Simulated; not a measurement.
Initial-state core-level shifts of neutral thorium when its valence configuration changes from [Rn] 6d2 7s2. Calculated with a radial shooting solver on a logarithmic mesh with Libxc functionals: Dirac Kohn-Sham, PBE, spin-unpolarised, spherical densities, finite nucleus; open shells fill j = l - 1/2 first; Fermi nuclear charge, rms radius 5.7848 fm. Shifts are changes of the shell-averaged eigenvalues in eV (positive: less bound); the change of the density at the nucleus, which sets a Mossbauer isomer shift, is in e/bohr^3, on a base of 5.217e+06.

| valence | 4s | 4p | 4d | 6p | density at nucleus |
|---|---|---|---|---|---|
| 6d2 7s1 7p1 | -0.985 | -0.985 | -0.985 | -0.949 | -116.4 |
| 5f0.5 6d2 7s0.5 7p1 | +1.875 | +1.870 | +1.869 | +0.508 | -236.8 |
| 5f1 6d2 7s0.5 7p0.5 | +4.780 | +4.771 | +4.770 | +2.246 | -285.0 |
| 5f0.5 6d1 7s1.5 7p1 | +0.687 | +0.682 | +0.680 | -0.522 | -85.9 |
| 6d1 7s2 7p1 | -2.363 | -2.363 | -2.363 | -2.089 | +54.9 |
| 7s2 7p2 | -4.818 | -4.816 | -4.817 | -4.157 | +118.1 |
| 6d3 7s1 | +1.192 | +1.192 | +1.193 | +1.034 | -150.2 |

Timing: 8 timed runs behind this needed 0.2 to 0.24 s of wall time each (median 0.21 s), on one thread (processor not recorded).
